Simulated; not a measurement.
Consider the substitution at a C–O bond: `COB(F)OC` + `CO[SiH](F)[SeH]` → `CO[SiH](F)[Se]C` + `COB(O)F`.

Calculated with an electronic-structure code (gas phase, PBE0-D4/def2-TZVP geometries, no zero-point term in ΔE). CBS: MP2 limit from def2 TZ/QZ plus the TZ coupled-cluster correction, frozen cores. DFT in def2-TZVPP. For Se outer-core shells are correlated without core-valence functions, which leaves a few kJ/mol of doubt a bond. Scalar relativity is left out up to krypton. One conformer a species, not always the lowest.

```
         level  ΔE (kJ/mol)
     r2SCAN-D4        -44.8
CCSD/CBS(def2)        -46.6
```

Question: What does CCSD(T)/CBS give? (Best estimate.)

Answer: Computed: -48.5 kJ/mol. The listed levels differ from it by 3.7, 1.9 kJ/mol.

Largest T1 diagnostic among the species: 0.012.

In def2-TZVPP, CCSD(T) changes the Hartree–Fock value by −13.3 kJ/mol (the triples alone add −1.9 kJ/mol) and MP2 changes it by −21.3 kJ/mol.

CCSD(T)/CBS has its own doubt, a few kJ/mol and more with outer-core shells, so smaller differences from it don't rank the levels.

Wall-clock times of runs on species here: PBE0-D4/def2-TZVP vibrational analysis (3 runs), 2 to 3.6 min each. They ran on 2 to 4 threads of Intel Xeon Platinum 8488C (where recorded). Some shared hosts; development build.
